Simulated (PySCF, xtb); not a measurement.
trans-1,3,3,3-tetrafluoropropene (C3H2F4), SMILES F/C=C/C(F)(F)F.

Harmonic wavenumbers (cm⁻¹) from GFN2-xTB in xtb at its own minimum, in rising order: 43, 173, 176, 368, 377, 389, 499, 520, 624, 753, 853, 971, 1039, 1046, 1142, 1175, 1242, 1256, 1717, 3074, 3116.

**Question.** What does PBE-D3(BJ)/def2-SVP (PySCF) give at its own minimum? (An estimate is asked for; the answer gives what the named calculation found.)

**Answer.** 80, 188, 192, 380, 402, 409, 544, 567, 677, 822, 866, 922, 1089, 1140, 1186, 1221, 1283, 1318, 1717, 3132, 3153. Paired by order, the mean absolute difference is 40 cm⁻¹ and the zero-point energies are 29.4 and 30.4 kcal/mol.
